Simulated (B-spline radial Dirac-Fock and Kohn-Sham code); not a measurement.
# How the binding energies of Ac⁸¹⁺ add up

System: the Ac⁸¹⁺ ion in the configuration [He] 2s2 2p4; nuclear rms radius 5.6697 fm (A = 227).

Input file task.json (cfg lists n, l and occupation; rrms is the nuclear radius in fm):

```json
{"items": [{
  "Z": 89,
  "q": 81,
  "cfg": [[1, 0, 2], [2, 0, 2], [2, 1, 4]],
  "A": 227,
  "rrms": 5.6697,
  "do": ["binding"]
}]}
```

Launch: `python xray_run.py task.json out`

These are calculated numbers from a radial B-spline solver; the model is Dirac-Fock (average of configuration) total-energy differences with a finite nucleus, the Breit interaction including its frequency dependence, and self-energy and vacuum-polarisation corrections. Electron correlation is not included. Energies are counted from the vacuum level.

All terms are in eV, carry their sign (relaxation lowers the binding energy) and add up to the binding energy; ⟨r⟩ is the mean radius of the orbital in the initial state.

```
subshell  −ε (Koopmans)  relaxation    Gaunt  retardation  self-energy  vacuum polarisation  binding energy  ⟨r⟩ (bohr)
       K       116790.3      -20.43  -407.62        26.98      -301.41                71.69        116159.5       0.014
      L1        28327.0       -2.19   -48.38         3.32       -50.99                11.55         28240.3       0.058
    L2,3        25531.9       -2.61   -60.15        11.75        -5.45                 0.34         25475.8       0.056
```

For the deepest level, K (1s), the Breit terms make up -0.328 % of the binding energy, QED -0.198 % and orbital relaxation -0.018 %.

Going to the tabulated ground configuration of the next ion removes an electron from L2,3 (2p), computed at 25475.8 eV. NIST lists 24340 ± 160 eV as the ionisation energy of this species (theoretical), -1135.76 eV from the computed value. Where a p, d or f shell is open in either ion the computed value averages over both j values and all terms, while the table refers to the lowest levels; that difference holds spin-orbit splitting (largest in heavy or highly charged ions), term energies where several electrons share open shells, and correlation, and it can reach 10 % or more.
